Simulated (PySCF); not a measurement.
## Rn: ionisation energy

Rn [Rn] (1S) → Rn⁺ [Xe] 4f14 5d10 6s2 6p5 (2P), as a difference of total energies. Calculation: PySCF 2.14, in x2c-TZVPPall with one added diffuse shell each of s, p, d, f type (12s8p7d4f, 99 functions); scalar relativity by spin-free X2C-1e. Correlated levels: valence and next inner shell: [Kr] 4d10 4f14 frozen. The calculations carry no spin-orbit coupling.

| method | ionisation energy (eV) |
| --- | --- |
| UHF | 10.771 |
| MP2 (valence and next inner shell) | 11.688 |
| SCS-MP2 (valence and next inner shell) | 11.572 |
| CCSD (valence and next inner shell) | 11.506 |
| CCSD(T) (valence and next inner shell) | 11.560 |

A first-order spin-orbit estimate (lowest level to lowest level, LS coupling) adds -1.121 eV.

Errors of the correlated levels include the incompleteness of this basis and the frozen core.

Which method comes closest to the reference value, and which is furthest?

The reference is 10.748 eV (measured; NIST Atomic Spectra Database, ionization energies). Closest: MP2 (valence and next inner shell) (error -0.181 eV); furthest: UHF (error -1.098 eV), both after the spin-orbit estimate.
